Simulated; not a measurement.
Ideal-gas functions of `[I][GeH]([I])[I]` at 600 K and 1 bar, from a frequency run at PBE0-D4/def2-TZVP.

Molar mass 454.33 g/mol, point group C3v (symmetry number 3), electronic degeneracy 1, moments of inertia 1109.37, 1109.455, 2128.058 u Å². Harmonic wavenumbers (cm⁻¹, unscaled): 65, 65, 96, 211, 272, 272, 659, 659, 2163.

Use S(trans) = R[1.5 ln M + 2.5 ln T − 1.1517]; rotational temperatures θ = 24.2544 K / I; S(rot) = R[ln(√π/σ · √(T³/θAθBθC)) + 1.5]; for each mode x = 1.438777 ν̃/T, S = R[x/(eˣ − 1) − ln(1 − e⁻ˣ)] and H = RT x/(eˣ − 1); 1 cm⁻¹ = 0.0119627 kJ/mol; R = 8.31446 J/(mol·K).

By hand: the entropy, in J/(mol·K).

Translation 199.7. Rotation: θ = 0.0219, 0.0219, 0.0114 K, giving 138.2. Vibration, mode by mode: 23.78, 23.78, 20.54, 14.07, 12.01, 12.01, 5.32, 5.32, 0.29, in all 117.1. Electronic 0.0. Sum 455.0 J/(mol·K).

By hand: H − E and G − E in kJ/mol, counted from the electronic energy.

Zero-point energy ½ × 4462 × 0.0119627 = 26.7; thermal vibration 28.8; translation, rotation and pV give 4 RT = 20.0. H − E = 75.5 kJ/mol, and G − E = 75.5 − 600 × 455.0/1000 = -197.5 kJ/mol.

Vibration gives 26 % of the entropy, 68.1 J/(mol·K) of it from the modes under 150 cm⁻¹: soft modes count most, and the harmonic formula is weakest for them.

Wall-clock times of runs on this molecule (5 atoms): PBE0-D4/def2-TZVP relaxation, 39 s; PBE0-D4/def2-TZVP vibrational analysis, 2.6 min. They ran on 4 threads of Arm Neoverse V2. The hosts were shared, and the program was a development build.
